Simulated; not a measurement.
Species: C$_{3}$H$_{8}$S, charge 0, multiplicity 1. 
Structure (B3LYP-D3(BJ)/def2-TZVP minimum search):
SMILES: CCCS
```xyz
12

C     -2.4057     0.1959    -0.1095
C     -0.9818     0.3628     0.4177
C      0.0462    -0.3022    -0.4884
S      1.7678    -0.2020     0.1171
H     -2.6783    -0.8597    -0.1806
H     -3.1274     0.6822     0.5488
H     -2.5142     0.6342    -1.1043
H     -0.7434     1.4264     0.5089
H     -0.8972    -0.0589     1.4217
H     -0.0003     0.1052    -1.4992
H     -0.1489    -1.3738    -0.5657
H      1.8724     1.1370     0.0777
```
Charge 0, spin multiplicity 1.

Wanted: atomisation energy (electronic, to ground-state atoms); the coupled-cluster value holds the core correlation from cc-pwCVTZ, in eV. Cores are frozen in the correlated levels unless marked. Open shells are spin-unrestricted. No spin-orbit coupling. Non-relativistic. CBS marks a two-point X^-3 extrapolation of the correlation energy; Hartree-Fock from the larger set. The bracket is a focal-point correction in the basis named.

Level to compare with: RI-MP2/CBS(aug-cc-pV(T+d)Z,aug-cc-pV(Q+d)Z)+[CCSD(T)-MP2]/aug-cc-pV(T+d)Z plus the core term, 46.34 eV. It is a level with limits of its own, and the differences hold the functionals' basis error too.

Question: Rank these functionals by how close they come to RI-MP2/CBS(aug-cc-pV(T+d)Z,aug-cc-pV(Q+d)Z)+[CCSD(T)-MP2]/aug-cc-pV(T+d)Z, closest first: wB97M-V/def2-TZVPD; BLYP/def2-TZVPD; B97M-V/def2-TZVPD; r2SCAN0/def2-TZVPD.

Answer: wB97M-V/def2-TZVPD (range-separated hybrid meta-GGA with VV10, 46.24 eV, difference -0.10), B97M-V/def2-TZVPD (meta-GGA with VV10, 46.19 eV, difference -0.15), r2SCAN0/def2-TZVPD (hybrid meta-GGA, 45.72 eV, difference -0.62), BLYP/def2-TZVPD (GGA, 45.32 eV, difference -1.02)
